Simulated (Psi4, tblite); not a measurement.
Two rigid molecules brought together: Cl2CrO2 ··· H3N (SMILES [O]=[Cr](=[O])([Cl])[Cl] and N). Monomers: optimised at B3LYP-D3(BJ) (def2-TZVP), held rigid. Orientation: lowest of the rigid-body minima from ten starts at GFN2-xTB. The monomers approach along the line of their centres of mass (distance R); nothing else relaxes.

GFN2-xTB (tblite); wB97X-D/def2-TZVP, counterpoise-corrected (Psi4).

Interaction energies in kJ/mol:

```tsv
R / Å	GFN2-xTB
2.33	-28.50
2.54	-48.11
2.76	-53.72
2.94	-51.24
3.14	-44.88
3.50	-31.35
3.74	-23.57
4.23	-12.66
4.97	-5.28
5.98	-2.33
7.24	-1.35
```

Task: Estimate the wB97X-D/def2-TZVP values at these points.

Result: 2.33: 59.75; 2.54: 26.39; 2.76: 6.07; 2.94: -3.38; 3.14: -8.73; 3.50: -10.52; 3.74: -9.21; 4.23: -5.56; 4.97: -2.37; 5.98: -0.81; 7.24: -0.28 (kJ/mol).
